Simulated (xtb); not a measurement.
xtb input:

```bash
xtb mol.xyz --gfn 1 --sp --chrg -1 --uhf 1
```
mol.xyz:
```
2

K     -0.00000000    -0.00000000    -1.34814124
Cl     0.00000000     0.00000000     1.50674609
```

Task: What final total energy does it print?

Result: -4.78931 Eh (GFN1-xTB).
